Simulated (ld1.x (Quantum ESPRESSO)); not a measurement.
**Logarithmic derivatives: Es, ultrasoft**

* Element: Es (Z = 99)
* Generator: ld1.x (Quantum ESPRESSO) 7.5
* Type: ultrasoft
* Functional: PBEsol
* Relativity: fully relativistic
* Frozen core: [Xe] 4f14 5d10
* Valence charge: 21
* Reference configuration: 5f10 6s2 6p6 6d0 7s0 7p0 (charge +3)
* Partial waves: 6s (bound): rcut 1.60, rcutus 1.70 bohr; 7s (bound, empty): rcut 1.60, rcutus 1.70 bohr; 6p (bound): rcut 2.20, rcutus 2.55 bohr; 7p (bound, empty): rcut 2.20, rcutus 2.55 bohr; 6d (bound, empty): rcut 3.00, rcutus 3.70 bohr; 6d channel at -0.45 Ry: rcut 3.00, rcutus 3.70 bohr; 5f (bound): rcut 1.15, rcutus 1.55 bohr; 5f channel at 0.25 Ry: rcut 1.15, rcutus 1.55 bohr
* Local potential: all-electron potential smoothed inside 2.85 bohr (lloc = -2)
* Core correction: Bessel-smoothed model core, default radius (core density twice the valence density)
* Augmentation charge: PSQ, radius 0.90 bohr

Open shells are filled in proportion to 2j + 1 (rel_dist='average').

The phase is arctan(r·u′/u) with u = r·R(r), unwrapped; energies in Ry, scanned from -8 to 5 Ry. A pole is an energy at which the radial function vanishes at the test radius. The pseudo phase is shifted by a multiple of π to meet the all-electron one at the reference energy, and phase errors are pseudo minus all-electron; the curves can meet again beyond the range given. Levels narrower than the energy grid can be missing from the lists of poles.

Task: For each channel, where are the poles, and over which energies does the pseudopotential scatter like the atom?

Result:

```json
{"channel": "s", "radius (bohr)": "4.00", "reference energy (Ry)": "-1.77", "poles, all-electron": "-6.38, -1.38, 2.37", "poles, pseudo": "-6.38, -1.38, 2.30", "unbroken range about the reference energy with phases within 0.05 rad": "below 3.9", "phase error 1 Ry above the reference energy (rad)": "-0.000"}
{"channel": "p1/2", "radius (bohr)": "4.00", "reference energy (Ry)": "-1.38", "poles, all-electron": "-4.64, -0.72, 3.19", "poles, pseudo": "-4.64, -0.72, 3.31", "unbroken range about the reference energy with phases within 0.05 rad": "below 0.8", "phase error 1 Ry above the reference energy (rad)": "+0.001"}
{"channel": "p3/2", "radius (bohr)": "4.00", "reference energy (Ry)": "-1.20", "poles, all-electron": "-3.58, -0.20, 4.02", "poles, pseudo": "-3.58, -0.20, 3.81", "unbroken range about the reference energy with phases within 0.05 rad": "below 1.4", "phase error 1 Ry above the reference energy (rad)": "-0.000"}
{"channel": "d3/2", "radius (bohr)": "4.00", "reference energy (Ry)": "-1.77", "poles, all-electron": "-1.65, 1.20", "poles, pseudo": "-1.65, 1.60", "unbroken range about the reference energy with phases within 0.05 rad": "below 1.6", "phase error 1 Ry above the reference energy (rad)": "+0.004"}
{"channel": "d5/2", "radius (bohr)": "4.00", "reference energy (Ry)": "-1.69", "poles, all-electron": "-1.55, 1.34", "poles, pseudo": "-1.54, 1.76", "unbroken range about the reference energy with phases within 0.05 rad": "below 1.7", "phase error 1 Ry above the reference energy (rad)": "+0.002"}
{"channel": "f5/2", "radius (bohr)": "4.00", "reference energy (Ry)": "-2.55", "poles, all-electron": "-2.54, 0.33, 3.66", "poles, pseudo": "-2.54, 0.33, 3.80", "unbroken range about the reference energy with phases within 0.05 rad": "below 1.6", "phase error 1 Ry above the reference energy (rad)": "+0.000"}
{"channel": "f7/2", "radius (bohr)": "4.00", "reference energy (Ry)": "-2.41", "poles, all-electron": "-2.42, 0.36, 3.72", "poles, pseudo": "-2.42, 0.36, 3.86", "unbroken range about the reference energy with phases within 0.05 rad": "below 1.7", "phase error 1 Ry above the reference energy (rad)": "+0.000"}
```

Phases in the d3/2 channel:

| E (Ry) | all-electron | pseudo |
| --- | --- | --- |
| -8.00 | 1.474 | 1.475 |
| -7.52 | 1.470 | 1.472 |
| -7.04 | 1.466 | 1.468 |
| -6.56 | 1.461 | 1.463 |
| -6.08 | 1.456 | 1.458 |
| -5.60 | 1.450 | 1.452 |
| -5.12 | 1.442 | 1.445 |
| -4.64 | 1.433 | 1.436 |
| -4.16 | 1.421 | 1.424 |
| -3.68 | 1.406 | 1.409 |
| -3.20 | 1.383 | 1.388 |
| -2.72 | 1.347 | 1.352 |
| -2.24 | 1.255 | 1.262 |
| -1.76 | -1.304 | -1.304 |
| -1.28 | -1.791 | -1.786 |
| -0.80 | -2.025 | -2.021 |
| -0.32 | -3.201 | -3.196 |
| 0.16 | -4.403 | -4.380 |
| 0.64 | -4.613 | -4.586 |
| 1.12 | -4.702 | -4.666 |
| 1.60 | -4.764 | -4.712 |
| 2.08 | -4.830 | -4.747 |
| 2.56 | -4.944 | -4.779 |
| 3.04 | -5.391 | -4.818 |
| 3.52 | -7.310 | -4.884 |
| 4.00 | -7.662 | -5.134 |
| 4.48 | -7.757 | -7.522 |
| 4.96 | -7.806 | -7.800 |

The run behind this took 5.4 s of wall time on one thread (processor not recorded).
